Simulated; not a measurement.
# MP2, SCS-MP2 and SOS-MP2 from spin components

System: C3H10N, charge +1, singlet, at a GFN2-xTB geometry. Level: MP2/STO-3G. Sums are taken with unrounded values, so a last digit can differ.

The program was given this input:
Input:
```yaml
crystal:
  periodic: [false, false, false]
  atoms:
    - {symbol: C, position_ang: [1.21296475, -0.43505659, 1.05745699]}
    - {symbol: C, position_ang: [0.49340484, 0.73006851, 0.40560672]}
    - {symbol: N, position_ang: [-0.22912828, 0.30572748, -0.83364535]}
    - {symbol: C, position_ang: [-1.42679703, -0.52369353, -0.58580884]}
    - {symbol: H, position_ang: [1.90138003, -0.91149101, 0.36319589]}
    - {symbol: H, position_ang: [1.79585188, -0.06458150, 1.89576360]}
    - {symbol: H, position_ang: [0.52350240, -1.17871165, 1.44533444]}
    - {symbol: H, position_ang: [1.21504360, 1.49985744, 0.12601840]}
    - {symbol: H, position_ang: [-0.23433377, 1.16776361, 1.09065133]}
    - {symbol: H, position_ang: [0.42852521, -0.22443572, -1.42056931]}
    - {symbol: H, position_ang: [-0.51217892, 1.14132391, -1.35893829]}
    - {symbol: H, position_ang: [-2.12795182, 0.01940297, 0.04481675]}
    - {symbol: H, position_ang: [-1.91645003, -0.76834228, -1.52611082]}
    - {symbol: H, position_ang: [-1.14692605, -1.44878838, -0.08817373]}
basis:
  gaussian:
    orbitals: STO-3G
total_charge: 1
magnetization: {spin_polarized: false}
correlation: {method: mp2}
```

It gave an SCF energy of -171.631831 Eh, a same-spin correlation energy of -0.022505 Eh and an opposite-spin one of -0.191306 Eh.

Task: Work out the MP2, SCS-MP2 (6/5 and 1/3) and SOS-MP2 (1.3 and 0) correlation and total energies.

Result: MP2: -0.191306 + (-0.022505) = -0.213810 Eh, total -171.845641 Eh, as the program printed. SCS-MP2: 1.2 × (-0.191306) + (-0.022505)/3 = -0.237068 Eh, total -171.868899 Eh. SOS-MP2: 1.3 × (-0.191306) = -0.248697 Eh, total -171.880528 Eh. Opposite spins carry 89 % of the MP2 correlation; same-spin pairs are already kept apart by exchange.
